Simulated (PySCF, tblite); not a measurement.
Isomers of C3H3F2NSi. Method: GFN2-xTB as coded in tblite; computed harmonic values from a numerical Hessian at the method's own geometry, unscaled. Against measured fundamentals such values can be off by several per cent, at times by over 20. Modes of hydrogen on silicon can be 10 to 20 % off. One conformer each.

Electronic energies: PBE0/pcSseg-1 single points on the GFN2-xTB geometries (PySCF, gas phase).

```csv
SMILES,"electronic energy, lowest = 0 (kcal/mol)"
N#C/C=C/[SiH](F)F,0.0
N#C[C@@]1(F)[SiH2][C@@H]1F,117.8
N#C/C(F)=C(\F)[SiH3],99.9
C=C(C#N)[SiH](F)F,0.3
```

Task: How do GFN2-xTB zero-point energies change the relative energies?

Result: 
```
                    SMILES  ZPE (kcal/mol)  of it from modes above 1550 cm⁻¹  electronic (kcal/mol)  with ZPE, lowest = 0 (kcal/mol)  lowest mode (cm⁻¹)  rings
         N#C/C=C/[SiH](F)F            33.9                              17.9                    0.0                              0.0                  48      0
         C=C(C#N)[SiH](F)F            34.0                              18.1                    0.3                              0.3                  26      0
      N#C/C(F)=C(\F)[SiH3]            30.1                              15.6                   99.9                             96.1                  30      0
N#C[C@@]1(F)[SiH2][C@@H]1F            32.0                              14.6                  117.8                            115.9                  91      1
```

The zero-point energies span 3.9 kcal/mol, from `N#C/C(F)=C(\F)[SiH3]` to `C=C(C#N)[SiH](F)F`. The order is unchanged.

Task: And how do the electronic energies of GFN2-xTB itself compare?

Result: `N#C/C=C/[SiH](F)F` 0.0; `C=C(C#N)[SiH](F)F` 0.1; `N#C/C(F)=C(\F)[SiH3]` 82.0; `N#C[C@@]1(F)[SiH2][C@@H]1F` 99.9 kcal/mol, lowest = 0. Against the energies above, taken from the same isomer `N#C/C=C/[SiH](F)F`, the largest difference is 17.9 kcal/mol.

Task: What do entropy and thermal enthalpy add at 298.15 K and 1 bar (rigid rotor, harmonic oscillator, one conformer each)?

Result: 
```
                    SMILES  point group  symmetry number  S (cal/(mol K))  H − H(0) (kcal/mol)  ZPE + H − H(0) − TS (kcal/mol)
         N#C/C=C/[SiH](F)F           C1                1             91.7                 5.83                            12.4
         C=C(C#N)[SiH](F)F           C1                1             91.2                 5.79                            12.6
      N#C/C(F)=C(\F)[SiH3]           Cs                1             92.7                 5.99                             8.5
N#C[C@@]1(F)[SiH2][C@@H]1F           C1                1             86.7                 5.54                            11.7
```

Wall times with 10 atoms in the input: PBE0/pcSseg-1 NMR shielding in PySCF (4 runs), 14 to 24 s each. They ran on one thread of various Arm Neoverse and Intel Xeon processors. The hosts were shared, so the times are rough.
